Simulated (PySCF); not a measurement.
The PySCF input:
```python
from pyscf import gto, scf, dft

mol = gto.M(
    atom='''
Si    0.255254    0.243316    0.243156
F    -0.690741   -0.733729    1.068053
F    -0.739276    1.068379   -0.684292
F     1.032956   -0.713142   -0.762003
''',
    basis='def2-tzvp',
    charge=0,
    spin=1,
    verbose=4,
)

mf = dft.UKS(mol)
mf.xc = 'pbe'
mf.kernel()
```

Task: Predict the Mulliken (on the basis functions themselves) charges in atom order from PBE/def2-TZVP run with PySCF.

Result: Si1 0.69, F2 -0.23, F3 -0.23, F4 -0.23

Task: What number of basis functions does PBE/def2-TZVP give?

Result: 130

Task: What is the computed HOMO energy (PBE/def2-TZVP)?

Result: -6.87 eV

Task: Estimate the dipole moment that PBE/def2-TZVP returns for this input.

Result: 1.53 D

These values belong to the state on which the SCF converged, which isn't shown to be the lowest.
